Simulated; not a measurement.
Reactions of CH5BS (`CBS`).

Program: an electronic-structure code. Geometries: PBE0-D4/def2-TZVP. ΔE: electronic, gas phase. CCSD(T)/CBS adds triple-zeta CCSD(T) − MP2 to the extrapolated MP2 energy (def2 sets, frozen cores). This one scheme is used for every species. Functionals use def2-TZVPP. Open shells (•) are unrestricted, without spin–orbit coupling. For Se outer-core shells are correlated without core-valence functions, which leaves a few kJ/mol of doubt a bond. Scalar relativity is left out up to krypton. One conformer a species, not always the lowest. Close contacts that the SMILES don't draw, and that count in the energies: S···B 2.15 Å in `CBCS`; Se···B 2.35 Å in `CBC[SeH]`.

```json
{"reaction": "`CBS` + `CC#CC` → `CBCC#CC` + H₂S", "MP2/CBS(def2) (kJ/mol)": "90", "HF/CBS(def2) (kJ/mol)": "103", "ωB97M-V (kJ/mol)": "91", "CCSD(T)/CBS(def2) (kJ/mol)": "92"}
{"reaction": "`CBS` + CH₃SH → `CBCS` + H₂S", "MP2/CBS(def2) (kJ/mol)": "69", "HF/CBS(def2) (kJ/mol)": "101", "ωB97M-V (kJ/mol)": "71", "CCSD(T)/CBS(def2) (kJ/mol)": "72"}
{"reaction": "`CBS` + PH₃ → `PBS` + CH₄", "MP2/CBS(def2) (kJ/mol)": "-23", "HF/CBS(def2) (kJ/mol)": "-10", "ωB97M-V (kJ/mol)": "-16", "CCSD(T)/CBS(def2) (kJ/mol)": "-21"}
{"reaction": "`CBS` + `F[C](F)F`• → `C[B]S`• + `FC(F)F`", "MP2/CBS(def2) (kJ/mol)": "-24", "HF/CBS(def2) (kJ/mol)": "-8", "ωB97M-V (kJ/mol)": "-14", "CCSD(T)/CBS(def2) (kJ/mol)": "-21"}
{"reaction": "`CBS` + `NC=[Se]` → `CBNC=[Se]` + H₂S", "MP2/CBS(def2) (kJ/mol)": "-22", "HF/CBS(def2) (kJ/mol)": "-23", "ωB97M-V (kJ/mol)": "-19", "CCSD(T)/CBS(def2) (kJ/mol)": "-24"}
{"reaction": "`CBS` + CH₃SH → `CSBS` + CH₄", "MP2/CBS(def2) (kJ/mol)": "-87", "HF/CBS(def2) (kJ/mol)": "-67", "ωB97M-V (kJ/mol)": "-78", "CCSD(T)/CBS(def2) (kJ/mol)": "-81"}
{"reaction": "`CBS` + `C[S][Al]([CH3])[Cl]` → `[CH3][Al]([Cl])[BH]S` + `CSC`", "MP2/CBS(def2) (kJ/mol)": "192", "HF/CBS(def2) (kJ/mol)": "188", "ωB97M-V (kJ/mol)": "186", "CCSD(T)/CBS(def2) (kJ/mol)": "183"}
{"reaction": "`CBS` + H–F → `FBS` + CH₄", "MP2/CBS(def2) (kJ/mol)": "-120", "HF/CBS(def2) (kJ/mol)": "-146", "ωB97M-V (kJ/mol)": "-131", "CCSD(T)/CBS(def2) (kJ/mol)": "-123"}
{"reaction": "`CBS` + `CCC(C)N` → `CBC(C)N` + `CCS`", "MP2/CBS(def2) (kJ/mol)": "121", "HF/CBS(def2) (kJ/mol)": "112", "ωB97M-V (kJ/mol)": "117", "CCSD(T)/CBS(def2) (kJ/mol)": "119"}
{"reaction": "`CBS` + `CSC[SeH]` → `CBC[SeH]` + `CSS`", "MP2/CBS(def2) (kJ/mol)": "55", "HF/CBS(def2) (kJ/mol)": "68", "ωB97M-V (kJ/mol)": "53", "CCSD(T)/CBS(def2) (kJ/mol)": "54"}
```

Largest T1 diagnostic: 0.017, for `CBNC=[Se]`.

Wall-clock times of runs on species here (2 to 16 atoms): PBE0-D4/def2-TZVPP single point (26 runs), 0.15 to 6.5 s each; B97M-V/def2-TZVPP single point (23 runs), 0.45 to 22 s each; wB97M-V/def2-TZVPP single point (26 runs), 0.55 to 22 s each; PBE0-D4/def2-TZVP relaxation (26 runs), 0.6 s to 3 min each; CCSD(T)/def2-TZVPP single point (26 runs), 0.25 s to 15 min each; PBE0-D4/def2-TZVP vibrational analysis (23 runs), 1.2 s to 7.5 min each. They ran on 2 to 4 threads of various Arm Neoverse and Intel Xeon processors (where recorded). Some hosts were shared, so the times are rough. The program was a development build.
